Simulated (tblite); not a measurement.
Parent: `[Cl:1][Si@@H:2]1[CH2:3][O:4][CH2:5][CH2:6][O:7]1` with Cl1–Si2–C3–O4 -98°, Si2–C3–O4–C5 -53°, C3–O4–C5–C6 77°, O4–C5–C6–O7 -61°, C3H7ClO2Si.

The geometries are computed with GFN2-xTB (gas phase). One conformer each, not checked by frequencies here.

```tsv
coordinate of the parent	value
Cl1–Si2	2.006 Å
Si2–C3	1.915 Å
C3–O4	1.427 Å
O4–C5	1.402 Å
C5–C6	1.528 Å
C6–O7	1.406 Å
Si2–O7	1.622 Å
Cl1–Si2–C3	111.6°
Cl1–Si2–O7	109.9°
C3–Si2–O7	105.8°
Si2–C3–O4	109.4°
C3–O4–C5	113.4°
O4–C5–C6	112.2°
C5–C6–O7	111.5°
Si2–O7–C6	125.3°
```

Task: How does the shared frame change in `[CH3:1][CH2:2][C@@H:3]1[CH2:4][O:5][CH2:6][Si@H:7]([Cl:8])[O:9]1` with C1–C2–C3–C4 -176°, C2–C3–C4–O5 178°, C3–C4–O5–C6 75°, C4–O5–C6–Si7 -58°, O5–C6–Si7–Cl8 148°, C5H11ClO2Si? Atoms pair as Cl1 = Cl8, Si2 = Si7, C3 = C6, O4 = O5, C5 = C4, C6 = C3, O7 = O9 (parent first).

Result: 
```csv
parent,relative,value in the relative,change
Cl1–Si2,Cl8–Si7,1.999 Å,-0.007
Si2–C3,Si7–C6,1.910 Å,-0.005
C3–O4,C6–O5,1.428 Å,+0.001
O4–C5,O5–C4,1.403 Å,+0.001
C5–C6,C4–C3,1.533 Å,+0.005
C6–O7,C3–O9,1.414 Å,+0.008
Si2–O7,Si7–O9,1.618 Å,-0.004
Cl1–Si2–C3,Cl8–Si7–C6,114.0°,+2.4
Cl1–Si2–O7,Cl8–Si7–O9,104.7°,-5.2
C3–Si2–O7,C6–Si7–O9,104.6°,-1.2
Si2–C3–O4,Si7–C6–O5,107.5°,-1.9
C3–O4–C5,C6–O5–C4,113.4°,0.0
O4–C5–C6,O5–C4–C3,113.1°,+0.9
C5–C6–O7,C4–C3–O9,109.8°,-1.7
Si2–O7–C6,Si7–O9–C3,123.5°,-1.8
```

Of the parent's bonds, Cl1–Si2 and C6–O7 change most and about equally (-0.007 to +0.008 Å). Bonds of the relative outside the shared frame: C1–C2 1.524, C2–C3 1.527 Å. Point group C1 → C1.

Task: How does the shared frame change in `[CH3:1][CH2:2][O:3][C@@H:4]1[CH2:5][O:6][CH2:7][Si@@H:8]([Cl:9])[O:10]1` with C1–C2–O3–C4 81°, C2–O3–C4–C5 -171°, O3–C4–C5–O6 -162°, C4–C5–O6–C7 79°, C5–O6–C7–Si8 -51°, O6–C7–Si8–Cl9 -113°, C5H11ClO3Si? Atoms pair as Cl1 = Cl9, Si2 = Si8, C3 = C7, O4 = O6, C5 = C5, C6 = C4, O7 = O10 (parent first).

Result: 
```csv
parent,relative,value in the relative,change
Cl1–Si2,Cl9–Si8,1.992 Å,-0.014
Si2–C3,Si8–C7,1.914 Å,-0.001
C3–O4,C7–O6,1.428 Å,+0.001
O4–C5,O6–C5,1.396 Å,-0.006
C5–C6,C5–C4,1.538 Å,+0.010
C6–O7,C4–O10,1.402 Å,-0.004
Si2–O7,Si8–O10,1.621 Å,-0.001
Cl1–Si2–C3,Cl9–Si8–C7,114.8°,+3.2
Cl1–Si2–O7,Cl9–Si8–O10,103.5°,-6.4
C3–Si2–O7,C7–Si8–O10,104.0°,-1.8
Si2–C3–O4,Si8–C7–O6,108.0°,-1.4
C3–O4–C5,C7–O6–C5,113.4°,0.0
O4–C5–C6,O6–C5–C4,113.0°,+0.8
C5–C6–O7,C5–C4–O10,111.8°,+0.3
Si2–O7–C6,Si8–O10–C4,125.2°,-0.1
```

Of the parent's bonds, Cl1–Si2 changes most (-0.014 Å). Bonds of the relative outside the shared frame: C1–C2 1.525, C2–O3 1.427, O3–C4 1.385 Å. Point group C1 → C1.

Task: How does the shared frame change in `[Cl:1][CH:2]([Cl:3])[C@@H:4]1[CH2:5][O:6][CH2:7][Si@H:8]([Cl:9])[O:10]1` with Cl1–C2–C4–C5 -67°, C2–C4–C5–O6 179°, C4–C5–O6–C7 75°, C5–O6–C7–Si8 -59°, O6–C7–Si8–Cl9 148°, C4H7Cl3O2Si? Atoms pair as Cl1 = Cl9, Si2 = Si8, C3 = C7, O4 = O6, C5 = C5, C6 = C4, O7 = O10 (parent first).

Result: 
| parent | relative | value in the relative | change |
| --- | --- | --- | --- |
| Cl1–Si2 | Cl9–Si8 | 1.990 Å | -0.016 |
| Si2–C3 | Si8–C7 | 1.910 Å | -0.005 |
| C3–O4 | C7–O6 | 1.429 Å | +0.002 |
| O4–C5 | O6–C5 | 1.399 Å | -0.003 |
| C5–C6 | C5–C4 | 1.535 Å | +0.007 |
| C6–O7 | C4–O10 | 1.399 Å | -0.007 |
| Si2–O7 | Si8–O10 | 1.632 Å | +0.010 |
| Cl1–Si2–C3 | Cl9–Si8–C7 | 114.9° | +3.3 |
| Cl1–Si2–O7 | Cl9–Si8–O10 | 104.1° | -5.8 |
| C3–Si2–O7 | C7–Si8–O10 | 104.2° | -1.6 |
| Si2–C3–O4 | Si8–C7–O6 | 107.4° | -2.0 |
| C3–O4–C5 | C7–O6–C5 | 113.3° | -0.1 |
| O4–C5–C6 | O6–C5–C4 | 112.1° | -0.1 |
| C5–C6–O7 | C5–C4–O10 | 111.1° | -0.4 |
| Si2–O7–C6 | Si8–O10–C4 | 123.0° | -2.3 |

Of the parent's bonds, Cl1–Si2 changes most (-0.016 Å). Bonds of the relative outside the shared frame: Cl1–C2 1.770, C2–Cl3 1.770, C2–C4 1.527 Å. Point group C1 → C1.

Time and hardware: 4 timed runs behind this (GFN2-xTB geometry optimisation; inputs of 14 to 21 atoms) took 0.49 to 1.7 s of wall time each, on one thread of Intel Xeon 6975P-C. The hosts were shared, so the times are rough.
